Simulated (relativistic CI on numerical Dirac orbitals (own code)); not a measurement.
## Radial parameters of Th²³⁺

Computed by Dirac-Coulomb-Breit CI, orbitals from a KLI potential per configuration, a model potential for QED, unscaled Slater integrals (own radial code, finite nucleus).

Slater integrals F^k, G^k are unscaled and averaged over j, outside the closed core [Kr] 4d10; ζ comes from projecting the Hamiltonian with its Breit term on Σ l·s of the shell.

- 4f14.5s2.5p5: ζ(5p) = 302020 cm⁻¹; <r>(5p) = 0.717, <r^2>(5p) = 0.5746 (bohr units).
- 4f14.5s2.5p4.5d: F^2(5p,5p) = 147510, ζ(5p) = 302900, F^2(5p,5d) = 137680, G^1(5p,5d) = 171100, G^3(5p,5d) = 109370, ζ(5d) = 31752 cm⁻¹; <r>(5p) = 0.7165, <r^2>(5p) = 0.5738, <r>(5d) = 0.789, <r^2>(5d) = 0.6985 (bohr units).
- 4f14.5s.5p5.5d: G^1(5s,5p) = 189860, ζ(5p) = 301870, G^2(5s,5d) = 126420, F^2(5p,5d) = 137730, G^1(5p,5d) = 171170, G^3(5p,5d) = 109410, ζ(5d) = 31729 cm⁻¹; <r>(5s) = 0.6596, <r^2>(5s) = 0.4846, <r>(5p) = 0.7162, <r^2>(5p) = 0.5733, <r>(5d) = 0.7887, <r^2>(5d) = 0.698 (bohr units).

In this model ζ of a weakly bound d, f or g electron outside closed shells comes out too small, for d by up to a factor of two or three and at times with the wrong sign; that of an outer p electron is too small as well.

Averages of the first 10 configurations, taken without configuration mixing, which lowers the lowest level and can move excited configurations by several eV; other configurations of the list can lie among them:

| Configuration | Parity | States | Average energy above the lowest level (eV) |
| --- | --- | --- | --- |
| 4f14.5s2.5p5 | odd | 6 | 19.6 |
| 4f14.5s.5p6 | even | 2 | 126.9 |
| 4f14.5s2.5p4.5d | even | 150 | 141.1 |
| 4f14.5s.5p5.5d | odd | 120 | 245.7 |
| 4f14.5s2.5p4.5f | odd | 210 | 265.1 |
| 4f13.5s2.5p6 | odd | 14 | 209.3 |
| 4f14.5s.5p5.5f | even | 168 | 370.2 |
| 4f14.5s2.5p4.5g | even | 270 | 367.6 |
| 4f14.5p6.5d | even | 10 | 357.0 |
| 4f14.5s2.5p4.6s | even | 30 | 263.6 |

Run time: the run behind this needed 2.1 s of wall time on one thread of Arm Neoverse V2. The host was shared, so the time is rough.
